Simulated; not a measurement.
The mean radii <r> (bohr) of the occupied orbitals of an atom or ion are listed with their occupations. Calculated with a radial shooting solver on a logarithmic mesh with Libxc functionals: Dirac Kohn-Sham, relativistic LDA (MacDonald-Vosko exchange, VWN5 correlation), spin-unpolarised, spherical densities, finite nucleus; Fermi nuclear charge, rms radius of each element as measured or else 0.836 A^(1/3) + 0.57 fm.

| orbital | occ. | <r> |
|---|---|---|
| 1s1/2 | 2 | 0.01418 |
| 2s1/2 | 2 | 0.05875 |
| 2p1/2 | 2 | 0.04769 |
| 2p3/2 | 4 | 0.05758 |
| 3s1/2 | 2 | 0.1527 |
| 3p1/2 | 2 | 0.1436 |
| 3p3/2 | 4 | 0.1614 |
| 3d3/2 | 4 | 0.1393 |
| 3d5/2 | 6 | 0.1446 |
| 4s1/2 | 2 | 0.3328 |
| 4p1/2 | 2 | 0.3313 |
| 4p3/2 | 4 | 0.3673 |
| 4d3/2 | 4 | 0.3649 |
| 4d5/2 | 6 | 0.3758 |
| 4f5/2 | 6 | 0.3677 |
| 4f7/2 | 8 | 0.3732 |
| 5s1/2 | 2 | 0.6997 |
| 5p1/2 | 2 | 0.7298 |
| 5p3/2 | 4 | 0.8089 |
| 5d3/2 | 4 | 0.9137 |
| 5d5/2 | 6 | 0.9421 |
| 6s1/2 | 2 | 1.530 |
| 6p1/2 | 2 | 1.698 |
| 6p3/2 | 4 | 1.904 |
| 7s1/2 | 2 | 3.458 |

Name the element and its charge. Open shells, if any, fill j = l - 1/2 first.

Answer. Z = 90, thorium, charge +2: Th2+ in [Rn] 7s2. The 1s radius gives Z: for a bare nucleus <r> = (2 gamma + 1)/(2Z) with gamma = sqrt(1 - (Z/c)^2), 0.01393 bohr for Z = 90, and screening makes it slightly larger (0.01418 here). The occupations add up to 88, and the charge is Z minus that.

Time and hardware: the calculation behind this needed 0.16 s on one thread (processor not recorded).
